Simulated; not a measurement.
Q: The mean radii <r> (bohr) of the occupied orbitals of an atom or ion are listed with their occupations. All-electron calculation, non-relativistic Kohn-Sham, TPSS, spin-polarised, spherical densities, point nucleus; meta-GGA in the generalised Kohn-Sham scheme. Program: a radial shooting solver on a logarithmic mesh with Libxc functionals.

orbital  occ.      <r>
1s down     1  0.01574
1s up       1  0.01574
2s up       1  0.06576
2s down     1  0.06576
2p up       3  0.05543
2p down     3  0.05543
3s up       1   0.1627
3s down     1   0.1627
3p up       3   0.1541
3p down     3   0.1541
3d up       5   0.1333
3d down     5   0.1332
4s up       1   0.3373
4s down     1   0.3375
4p up       3   0.3348
4p down     3   0.3350
4d up       5   0.3265
4d down     5   0.3268
4f up       7   0.3038
4f down     5   0.3042

Name the element and its charge. Open shells, if any, are filled with parallel spins first.

A: Z = 96, curium, charge +38: Cm38+ in [Kr] 4d10 4f12. The 1s radius gives Z: for a bare nucleus <r> = 1.5/Z, 0.01562 bohr for Z = 96, and screening makes it slightly larger (0.01574 here). The occupations add up to 58, and the charge is Z minus that.

The calculation behind this needed 0.16 s of wall time on one thread (processor not recorded).
